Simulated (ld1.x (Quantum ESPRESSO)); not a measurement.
Pseudopotential generation for tantalum: TM, PBE, fully relativistic.

The input file (ld1.x (Quantum ESPRESSO) 7.5):

```
&input
   title='Ta', zed=73., rel=2, dft='PBE', iswitch=3,
   config='[Xe] 4f14 5d3 6s1.75 6p0.25', rel_dist='average',
   nld=5, rlderiv=3.50, eminld=-2.0, emaxld=5.0, deld=0.02
 /
 &inputp
   pseudotype=2, tm=.true., lloc=2,
   nlcc=.false.,
   file_pseudopw='Ta.UPF', file_wfcaegen='ae.wfc', file_wfcncgen='nc.wfc', file_beta='beta', file_chi='chi'
 /
3
6S  1  0   1.75   0.00  2.00  2.00  0.0
6P  2  1   0.25   0.00  3.20  3.20  0.0
5D  3  2   3.00   0.00  0.65  0.65  0.0
 &test
   configts(1)='5d3 6s1.75 6p0.25'
 /
```

Command:

```bash
ld1.x < Ta.in > Ta.out
```

The program printed (shortened: banner, matrices, multipoles, cross overlaps and the repeated all-electron block are left out):

```
[... start of the log left out ...]
     Warning: convergence not achieved
     Computing logarithmic derivative in   3.50192
     Computing the partial wave expansion
     R is outside the sphere for l=    0 j= 0.50
     R is outside the sphere for l=    1 j= 0.50
     R is outside the sphere for l=    1 j= 1.50
       no projector for channel:   2
       no projector for channel:   2

     ---------------------- Testing the pseudopotential ----------------------

     Ta
     dirac relativistic calculation

     atomic number is 73.00   valence charge is  5.00
     dft =PBE   lsd =0 sic =0 latt =0  beta=0.20 tr2=1.0E-14
     mesh =1273 r(mesh) = 100.43799 xmin = -7.00 dx = 0.01250

     n l  j  nl             e AE (Ry)       e PS (Ry)    De AE-PS (Ry)
     3 2 1.5 5D   1( 1.20)       -0.31557       -0.31557        0.00000
     3 2 2.5 5D   1( 1.80)       -0.27209       -0.27209        0.00000
     1 0 0.5 6S   1( 1.75)       -0.41908       -0.41908        0.00000
     2 1 0.5 6P   1( 0.08)       -0.14108       -0.14108        0.00000
     2 1 1.5 6P   1( 0.17)       -0.10819       -0.10819        0.00000

     eps =     NaN  iter =201

     Etot =  -31251.728572 Ry,  -15625.864286 Ha, -425201.428520 eV
     Etotps =          NaN Ry,            NaN Ha,            NaN eV

     Ekin =            NaN Ry,            NaN Ha,            NaN eV
     Encl =            NaN Ry,            NaN Ha,            NaN eV
     Ehrt =       0.000000 Ry,       0.000000 Ha,       0.000000 eV
     Ecxc =       0.000000 Ry,       0.000000 Ha,       0.000000 eV

     ---------------------- End of pseudopotential test ----------------------
```

The run took about 4.4 s on one core of a shared server CPU.
